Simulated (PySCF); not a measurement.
trifluoro(methoxy)methane (C₂H₃F₃O), SMILES FC(OC)(F)F. Atoms are numbered in the order given.

```xyz
9

C     -0.0264     1.9368     0.0000
O     -0.7551     0.7218     0.0000
C     -0.0341    -0.4006     0.0000
F      0.7616    -0.4951     1.0727
F     -0.8599    -1.4284     0.0000
F      0.7616    -0.4951    -1.0727
H      0.6020     2.0180    -0.8999
H      0.6020     2.0180     0.8999
H     -0.7706     2.7408     0.0000
```

Geometry optimised at PBE0-D3(BJ)/def2-SVP.

The numbers are results of PBE/def2-TZVP (PySCF), not measurements.

ESP charges are fitted to the potential on shells at 1.4 to 2.0 van der Waals radii. Atomic charges (e):

```tsv
atom	IAO	ESP fit	Mulliken	meta-Löwdin	Löwdin
C1	-0.23	-0.24	-0.24	-0.15	-0.34
O2	-0.34	-0.23	-0.20	-0.33	0.26
C3	0.92	0.55	0.43	0.87	-0.93
F4	-0.28	-0.17	-0.15	-0.27	0.21
F5	-0.25	-0.16	-0.12	-0.24	0.25
F6	-0.28	-0.17	-0.15	-0.27	0.21
H7	0.15	0.13	0.14	0.12	0.11
H8	0.15	0.13	0.14	0.12	0.11
H9	0.17	0.15	0.14	0.14	0.12
```

Computed Mayer and Wiberg (Löwdin basis) orders of the bonds:
```
bond   Mayer  Wiberg
-----  -----  ------
C1–O2   0.94    1.44
O2–C3   1.25    1.69
C3–F4   1.16    1.77
C3–F5   1.22    1.84
C3–F6   1.16    1.77
C1–H7   0.96    0.93
C1–H8   0.96    0.93
C1–H9   0.96    0.93
```
